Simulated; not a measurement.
All-electron atom: Th13+ in [Xe] 4f14 5d9 (the NIST ground configuration).

Calculated with a radial shooting solver on a logarithmic mesh with Libxc functionals: Dirac Kohn-Sham, LB94 model potential, spin-unpolarised, spherical densities, finite nucleus; open shells fill j = l - 1/2 first; Fermi nuclear charge, rms radius 5.7848 fm.

Energy parts (eV):
| part | energy |
|---|---|
| kinetic | 873553.54 |
| electron-nucleus | -1835920.72 |
| Hartree | 254232.30 |
(The LB94 potential has no energy functional, so no total or exchange-correlation energy is given.)

Orbitals (lengths in bohr, moments of r in powers of bohr; r(max) is where P^2 peaks):
orbital  occ.  eigenvalue (eV)  <1/r>    r(max)      <r^2>
1s1/2       2        -110216.6  117.9  0.008446  0.0002780
2s1/2       2        -20612.34  29.70   0.05015   0.004106
2p1/2       2        -19903.44  29.72   0.03593   0.002836
2p3/2       4        -16445.42  22.26   0.04464   0.004002
3s1/2       2        -5331.644  10.83    0.1414    0.02654
3p1/2       2        -5001.767  10.76    0.1310    0.02386
3p3/2       4        -4210.348  8.791    0.1483    0.02998
3d3/2       4        -3672.020  8.698    0.1142    0.02257
3d5/2       6        -3509.341  8.292    0.1189    0.02420
4s1/2       2        -1497.555  4.626    0.3155     0.1242
4p1/2       2        -1348.979  4.528    0.3114     0.1240
4p3/2       4        -1145.931  3.847    0.3455     0.1520
4d3/2       4        -904.3240  3.673    0.3338     0.1522
4d5/2       6        -866.5991  3.530    0.3437     0.1612
4f5/2       6        -550.0238  3.266    0.2934     0.1563
4f7/2       8        -540.2872  3.213    0.2979     0.1608
5s1/2       2        -488.1112  2.072    0.6555     0.5315
5p1/2       2        -430.5832  1.968    0.6750     0.5768
5p3/2       4        -381.5190  1.714    0.7468     0.7030
5d3/2       4        -295.4036  1.516    0.8084     0.8643
5d5/2       5        -287.8009  1.467    0.8310     0.9100

The highest occupied level is 5d5/2 at -287.80 eV. For comparison, the ionisation energy in NIST's Atomic Spectra Database is 285 eV (theoretical). In exact Kohn-Sham theory the highest level is minus the ionisation energy, but local and semilocal functionals leave it too shallow, through self-interaction and a potential that decays too fast; potentials with the right tail come closer. Summed over all electrons, <r^2> = 18.43 bohr^2, which gives a Langevin (diamagnetic) susceptibility term of -14.6 x 10^-6 cm^3/mol. The electron density at the nucleus is 5.22e+06 e/bohr^3. The density falls to 0.001 e/bohr^3 at r = 2.10 bohr.

Beside tabulated values, note that spin-unpolarised runs miss the spin-polarisation part of the exchange energy of open shells.

Timing: the run behind this took 0.16 s of wall time on one thread (processor not recorded).
